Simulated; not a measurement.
Ionisation ladder of hassium, from Hs to Hs4+. Each ion is in the ground configuration listed by NIST, and IE = E(next ion) - E(this ion). Calculated with a radial shooting solver on a logarithmic mesh with Libxc functionals: scalar-relativistic Kohn-Sham, PBE, spin-polarised, spherical densities, finite nucleus; open shells are filled with parallel spins first (spin-orbit coupling, left out, can overturn this in heavy ions); Fermi nuclear charge, rms radius 5.97 fm (estimated from 0.836 A^(1/3) + 0.57 fm).

| species | configuration | E (hartree) | IE, Delta-SCF (eV) | -e(HOMO) (eV) | HOMO | IE, NIST (eV) | kind | error (eV) |
|---|---|---|---|---|---|---|---|---|
| Hs | [Rn] 5f14 6d6 7s2 | -42525.2239 | 7.953 | 3.865 | 6d down | 7.6 | semi-emp. | +0.353 |
| Hs+ | [Rn] 5f14 6d5 7s2 | -42524.9317 | 17.803 | 14.176 | 7s down | 18.2 | semi-emp. | -0.397 |
| Hs2+ | [Rn] 5f14 6d5 7s1 | -42524.2774 | 29.792 | 24.372 | 6d up | 29.3 | semi-emp. | +0.492 |
| Hs3+ | [Rn] 5f14 6d4 7s1 | -42523.1826 | 39.065 | 34.621 | 7s up | 37.7 | semi-emp. | +1.365 |
| Hs4+ | [Rn] 5f14 6d4 | -42521.7470 | 51.577 | 45.521 | 6d up | 51.2 | semi-emp. | +0.377 |

Reference values: NIST Atomic Spectra Database (exp. = measured, semi-emp. = semi-empirical, theory = theoretical value adopted there). The ionisation energy per charge of the ion left behind rises most, in proportion, at Hs+ ([Rn] 5f14 6d5 7s2), from 7.953 to 8.902 eV. Against the entries that are not theoretical the mean signed error is +1.7 % and the largest +4.6 %. Open shells are spherical and high-spin; term and fine-structure splittings are not resolved. Spin-orbit splitting is averaged out at the scalar-relativistic level.

Timing: 6 timed runs behind this needed 0.46 to 5.9 s of wall time each (median 0.48 s), on one thread (processor not recorded).
